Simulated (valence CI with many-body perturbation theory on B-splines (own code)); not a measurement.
Which ion has this spectrum?

A relativistic CI+MBPT calculation for an atom or ion with 23 electrons gives these levels (eV):

| J | Parity | E | g |
| --- | --- | --- | --- |
| 5/2 | even | 0.00 | 1.20 |
| 5/2 | even | 349.59 | 1.29 |
| 11/2 | even | 363.76 | 1.07 |
| 7/2 | even | 364.85 | 1.15 |
| 3/2 | even | 370.16 | 1.08 |
| 9/2 | even | 375.36 | 1.11 |
| 5/2 | even | 383.39 | 1.10 |
| 7/2 | even | 389.34 | 1.04 |
| 1/2 | even | 394.22 | 1.65 |

The energies are calculated, and their last digits are not significant.

Q: Which is it?
A. No79+
B. Rf81+
C. Db82+
D. Sg83+

A: C. Db82+, ground level (3d3/2^4 3d5/2) J=5/2.

The run behind this took 63 s (wall time) on one thread of Arm Neoverse V2. The host was shared, so the time is rough.
